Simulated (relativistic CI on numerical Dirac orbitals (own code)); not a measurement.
## Sensitivity of the levels of Og LXXXI to α and to the nuclear radius

Calculated at this level of theory: Dirac-Coulomb-Breit CI, orbitals from a KLI potential per configuration, derivatives by finite differences, unscaled Slater integrals, QED left out (own radial code, finite nucleus).

Configurations in the expansion (outside the closed core [Ar] 3d10): 4s2 4p6 4d2, 4s2 4p6 4d 4f, 4s2 4p5 4d3, 4s 4p6 4d2 4f, 4s2 4p6 4f 5s, 4s2 4p6 4d 5s, 4s2 4p6 4f2, 4s 4p6 4f3. Double excitations out of closed p, d and f shells are left out; levels of such configurations are missing from the list, as are those of other unlisted configurations, and high levels can miss mixing partners.

With x = (α/α₀)² − 1 an excitation energy changes as ω = ω₀ + qx; K = 2q/ω₀ is the relative enhancement. Terms are leading LS components, so labels can repeat. The field-shift factor is F = δν/δ⟨r²⟩ for the transition from the lowest level.

Lowest level 4s2 4p6 4d2 3F_2.

| Level | ω₀ (cm⁻¹) | q (cm⁻¹) | K | F (GHz/fm²) |
| --- | --- | --- | --- | --- |
| 4s2 4p6 4d2 3P_0 | 145601 | 13150 | 0.181 | 20 |
| 4s2 4p6 4d2 3F_3 | 1666258 | 1.783e+06 | 2.14 | 817 |
| 4s2 4p6 4d2 3P_2 | 1727943 | 1.784e+06 | 2.06 | 824 |
| 4s2 4p6 4d2 3P_1 | 1755395 | 1.79e+06 | 2.04 | 828 |
| 4s2 4p6 4d2 1G_4 | 1755989 | 1.782e+06 | 2.03 | 826 |
| 4s2 4p5 4d3 3D°_2 | 2718575 | 308600 | 0.227 | 908 |
| 4s2 4p5 4d3 3P°_1 | 2772889 | 323600 | 0.233 | 930 |
| 4s2 4p5 4d3 3P°_0 | 2774333 | 309500 | 0.223 | 931 |
| 4s2 4p5 4d3 3F°_3 | 2791556 | 306200 | 0.219 | 905 |
| 4s2 4p6 4d2 3F_4 | 3382050 | 3.567e+06 | 2.11 | 1640 |
| 4s2 4p6 4d2 1D_2 | 3433977 | 3.572e+06 | 2.08 | 1650 |
| 4s2 4p6 4d2 1S_0 | 3570572 | 3.574e+06 | 2 | 1660 |
| 4s2 4p5 4d3 5F°_3 | 4309686 | 2.083e+06 | 0.967 | 1710 |

At this charge energies of transitions that change n are usually good to better than 1 %, and those within a shell (Δn = 0) to a few per cent.
